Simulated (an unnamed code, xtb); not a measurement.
**CH7BrGeSi: which of two isomers lies lower**

We compare X, `C[Si@@H]([GeH3])Br`, a singlet, with Y, `[CH3][GeH2][SiH2]Br`, a singlet. Both are isolated molecules in the gas phase, relaxed with B3LYP/def2-SVP; each stands in its lowest conformer found.

X (Å):

```yaml
atoms:
  - { symbol: C, position_ang: [-0.8385, -2.7772, 0.0250] }
  - { symbol: Br, position_ang: [1.3787, -1.3192, 2.1255] }
  - { symbol: Ge, position_ang: [-2.2319, -0.2558, 2.1558] }
  - { symbol: Si, position_ang: [-0.4459, -1.1061, 0.7976] }
  - { symbol: H, position_ang: [-1.0790, -3.5232, 0.7979] }
  - { symbol: H, position_ang: [-1.7033, -2.6853, -0.6534] }
  - { symbol: H, position_ang: [0.0218, -3.1446, -0.5565] }
  - { symbol: H, position_ang: [-0.0839, -0.1199, -0.2611] }
  - { symbol: H, position_ang: [-1.8439, 1.1014, 2.7763] }
  - { symbol: H, position_ang: [-2.5525, -1.2482, 3.2936] }
  - { symbol: H, position_ang: [-3.5121, -0.0593, 1.3100] }
```

Y (Å):

```xyz
11

C    -1.4154   -1.9005    0.2663
Br   -4.8357   -1.2012    2.6905
Ge   -2.4438   -0.2569   -0.0918
Si   -3.5681    0.4954    1.8925
H    -0.6078   -1.6988    0.9854
H    -2.0768   -2.6732    0.6842
H    -0.9719   -2.2774   -0.6672
H    -3.5020   -0.5174   -1.1882
H    -1.5025    0.8669   -0.5920
H    -2.6098    0.8738    2.9710
H    -4.4749    1.6508    1.6376
```

Question: Estimate which is lower in electronic energy at CCSD(T)/def2-SVP + ΔMP2/def2-TZVPP, and by roughly how much.

Answer: The CCSD(T)/def2-SVP + ΔMP2/def2-TZVPP calculation puts structure X lower, by 16.0 kJ/mol.

How the difference moves with the method:

```
                             level        geometry  E(Y) − E(X) (kJ/mol)  departure from the last row (kJ/mol)  job, with rough time for the two
                          GFN2-xTB        GFN2-xTB                   −13.6                                 −29.6                      optimisation
                         HF/STO-3G        GFN2-xTB                   +19.2                                  +3.2              single point, 0.56 s
                r2SCAN-D4/def2-SVP        GFN2-xTB                   +20.4                                  +4.4               single point, 2.9 s
                    B3LYP/def2-SVP  B3LYP/def2-SVP                   +17.8                                  +1.8                optimisation, 42 s
                       HF/def2-SVP  B3LYP/def2-SVP                   +16.7                                  +0.7           part of the CCSD(T) run
                      MP2/def2-SVP  B3LYP/def2-SVP                   +18.1                                  +2.1           part of the CCSD(T) run
                  CCSD(T)/def2-SVP  B3LYP/def2-SVP                   +17.5                                  +1.5                      single point
CCSD(T)/def2-SVP + ΔMP2/def2-TZVPP  B3LYP/def2-SVP                   +16.0                                                      single point, 41 s
```

As drawn, Y has 1 C–Ge, 1 Si–H in place of 1 C–Si, 1 Ge–H.

GFN2-xTB puts the two in the other order. The largest departure from CCSD(T)/def2-SVP + ΔMP2/def2-TZVPP is that of GFN2-xTB, 29.6 kJ/mol. The last row adds to CCSD(T) the change of the MP2 difference between the two basis sets, here −1.5 kJ/mol.

With thermal terms from frequencies at re-optimised GFN2-xTB minima (ideal gas, soft modes damped towards free rotors, one conformer each, 298.15 K, 1 atm): the zero-point term adds +0.1 kJ/mol; ΔH is +15.2 and ΔG +18.7 kJ/mol.

The correlated steps freeze 24 core orbitals; the filled d shell of Br and Ge is correlated, in a basis made for valence electrons. Mirror images aren't counted in ΔG. Programs: unnamed code, xtb 6.7.1; the last row on 2 threads of Intel(R) Xeon(R) 6975P-C (Granite Rapids) on a shared host.
